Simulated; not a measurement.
Relaxations of different proposals for one formula. Ti2Cl6. Multiplicity 1 throughout.

Method: PBE0/def2-SVP, restricted.

```
                               start  first stationary point                                                                                                              final structure  point group  ΔE (kcal/mol)
-  ---------------------------------  ----------------------  ---------------------------------------------------------------------------------------------------------------------------  -----------  -------------
A          two monomers face to face                 minimum                                                   three-dimensional, 7 bonds (6 Cl with 1 neighbour, 2 Ti with 4 neighbours)          D3d           24.5
B        direct bond, ends staggered                 minimum                          network as at the start; three-dimensional, 7 bonds (6 Cl with 1 neighbour, 2 Ti with 4 neighbours)          D3d           24.5
C  two intended bridges, planar ring                 minimum  network as at the start; three-dimensional, 8 bonds (4 Cl with 1 neighbour, 2 Cl with 2 neighbours, 2 Ti with 4 neighbours)          D2h            0.0
```

ΔE is the electronic energy of the final structure above the lowest one found. Bonds are judged by distance (1.2 times the sum of covalent radii, 1.32 for bridging hydrogen, 1.5 where pieces are held stiffly; atoms across a flat four-ring of two O, N, S or halogen bridges, and doubly bridged s-block atoms, are not joined). An optimiser finds the nearest stationary point, so a lower structure may exist.
A, B, C: The multiplicity was held at 1 (closed shell); other spin states, such as a triplet or an open-shell singlet, were not compared, and one may lie lower.
